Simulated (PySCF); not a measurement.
Input for PySCF:
```python
from pyscf import gto, scf, dft, solvent

mol = gto.M(
    atom='''
N    -0.00000000   -0.00000000   -1.07058932
P     0.00000000    0.00000000    0.38043654
H     0.00000000    0.00000000    1.78757714
''',
    basis='def2-tzvp',
    charge=1,
    verbose=4,
)

mf = dft.RKS(mol)
mf.xc = 'm062x'
mf = mf.PCM()
mf.with_solvent.method = 'IEF-PCM'
mf.with_solvent.eps = 46.826
mf.with_solvent.r_probe = 0.5
mf.kernel()
```

Question: What nuclear repulsion energy does M062X/def2-TZVP, IEF-PCM(dimethylsulfoxide) in PySCF give?

Answer: 45.2296 Eh

Question: What is the computed HOMO energy (M062X/def2-TZVP, IEF-PCM(dimethylsulfoxide))?

Answer: -13.98 eV

Question: Predict the HOMO-LUMO gap from M062X/def2-TZVP, IEF-PCM(dimethylsulfoxide).

Answer: 9.55 eV
